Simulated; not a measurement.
Neutral boron, configuration 1s1 2s2 2p1 3s1 (not the ground configuration).

All-electron calculation, Dirac Kohn-Sham, LDA (Slater exchange, VWN5 correlation), spin-unpolarised, spherical densities, finite nucleus; open shells fill j = l - 1/2 first; Fermi nuclear charge, rms radius 2.406 fm. Program: a radial shooting solver on a logarithmic mesh with Libxc functionals.

Energy parts (Ry):
total: -33.90837
kinetic: 33.63777
electron-nucleus: -77.78072
Hartree: 14.93490
exchange-correlation: -4.70032

Orbitals (lengths in bohr, moments of r in powers of bohr):
| orbital | occ. | eigenvalue (Ry) | <1/r> | <r^2> |
|---|---|---|---|---|
| 1s1/2 | 1 | -16.66102 | 4.856 | 0.1312 |
| 2s1/2 | 2 | -1.35166 | 0.9151 | 3.031 |
| 2p1/2 | 1 | -0.93069 | 0.8682 | 2.903 |
| 2p3/2 | 0 | -0.92995 | 0.8676 | 2.906 |
| 3s1/2 | 1 | -0.14763 | 0.2237 | 40.62 |

The highest occupied level is 3s1/2 at -2.009 eV. The configuration is held as typed, so some empty levels lie below it. The electron density at the nucleus is 43.46 e/bohr^3.

Run time: the run behind this took 0.07 s (wall time) on one thread (processor not recorded).
